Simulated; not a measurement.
Basis-set extrapolation for CH$_{3}$BO$_{3}$, SMILES `O=CB(O)O` (PBE0-D4/def2-TZVP geometry, frozen core). Multiplicity 1, RHF reference.

|  | def2-TZVPP | def2-QZVPP |
| --- | --- | --- |
| HF | -289.116765 | -289.130209 |
| MP2 correlation | -0.952936 | -1.027216 |
| CCSD(T) correlation | -1.004905 | not run |

Energies in hartree. Use E(X) = E(∞) + A·exp(−7.88·√X) for Hartree–Fock and E(X) = E(∞) + B·X^(−2.97) for correlation, with X = 3 and 4, and add CCSD(T) minus MP2 of the smaller set to the MP2 limit.

**Question.** What is the CCSD(T) energy at the basis-set limit?

**Answer.** HF limit: -289.130209 + (-0.013444) × 0.13774 = -289.13206. MP2 limit: -1.027216 + (-0.074280) × 0.74074 = -1.08224. Higher-order term: -1.004905 − (-0.952936) = -0.05197. Total: -290.26627 hartree, 3.93 eV below CCSD(T)/def2-TZVPP.

Wall-clock times of runs on this molecule (8 atoms): PBE0-D4/def2-TZVPP single point, 1.8 s; PBE0-D4/def2-TZVP vibrational analysis, 63 s. They ran on 2 threads of Intel Xeon 6975P-C. The hosts were shared, so the times are rough. The program was a development build.
